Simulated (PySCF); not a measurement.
CH$_{9}$AlO$_{2}$Si$_{2}$, singlet, geometry from GFN2-xTB (such geometries of metal compounds can be far from the true shape). Base run: PySCF with CAMB3LYP/3-21G.

Input for PySCF:
```python
from pyscf import gto, scf, dft

mol = gto.M(
    atom='''
Al    0.328227    0.517411    0.468922
C     1.168480    1.860372    1.665972
H     1.792393    1.382469    2.420049
H     0.413247    2.460184    2.173924
H     1.792076    2.553553    1.101008
O    -0.785728    0.988621   -0.698016
Si   -1.870818    1.391488   -1.842135
H    -3.197806    1.074849   -1.309426
H    -1.564414    0.618294   -3.046731
H    -1.713334    2.830477   -2.071669
O     0.708594   -1.115714    0.587127
Si    1.042573   -2.706457    0.660993
H    -0.195330   -3.400072    1.022183
H     2.068555   -2.865527    1.695794
H     1.539281   -3.116498   -0.653854
''',
    basis='3-21g',
    charge=0,
    spin=0,
    verbose=4,
)

mf = dft.RKS(mol)
mf.xc = 'camb3lyp'
mf.kernel()
mf.analyze()
```

Each row names what was changed in the base input (with any setting that the change needs).

```json
[
 {"change": "base", "ΔE vs base (eV)": "0.00", "<S^2>": "0.000", "SCF cycles": "10", "dipole (D)": "0.05"},
 {"change": "charge = 0; multiplicity = 3", "ΔE vs base (eV)": "…", "<S^2>": "…", "SCF cycles": "41", "dipole (D)": "…"},
 {"change": "charge = -1; multiplicity = 2", "ΔE vs base (eV)": "2.13", "<S^2>": "0.752", "SCF cycles": "16", "dipole (D)": "-"},
 {"change": "charge = 1; multiplicity = 4", "ΔE vs base (eV)": "16.47", "<S^2>": "3.768", "SCF cycles": "29", "dipole (D)": "-"},
 {"change": "charge = 1; multiplicity = 4; reference = restricted open-shell", "ΔE vs base (eV)": "16.60", "<S^2>": "3.750", "SCF cycles": "23", "dipole (D)": "-"},
 {"change": "charge = 2; multiplicity = 1", "ΔE vs base (eV)": "25.61", "<S^2>": "0.000", "SCF cycles": "20", "dipole (D)": "-"},
 {"change": "charge = 0; multiplicity = 5", "ΔE vs base (eV)": "13.27", "<S^2>": "6.015", "SCF cycles": "36", "dipole (D)": "0.44"},
 {"change": "reference = unrestricted", "ΔE vs base (eV)": "0.00", "<S^2>": "0.000", "SCF cycles": "11", "dipole (D)": "0.05"},
 {"change": "charge = 1; multiplicity = 2", "ΔE vs base (eV)": "…", "<S^2>": "…", "SCF cycles": "36", "dipole (D)": "-"}
]
```

Fill in the missing entries.


- charge = 0; multiplicity = 3, ΔE vs base (eV): 7.03
- charge = 0; multiplicity = 3, <S^2>: 2.006
- charge = 0; multiplicity = 3, dipole (D): 1.58
- charge = 1; multiplicity = 2, ΔE vs base (eV): 9.97
- charge = 1; multiplicity = 2, <S^2>: 0.761

Open shells are given as the SCF converged; they aren't shown to be the lowest states, and a large step between rows can be another state.

All states are at the same geometry, so the differences are vertical. Another spin state of an ion may lie lower. Anions depend strongly on diffuse functions, and one that lies above the neutral species isn't bound at this level. A row whose <S^2> is well above S(S+1) is a mixture of spin states.
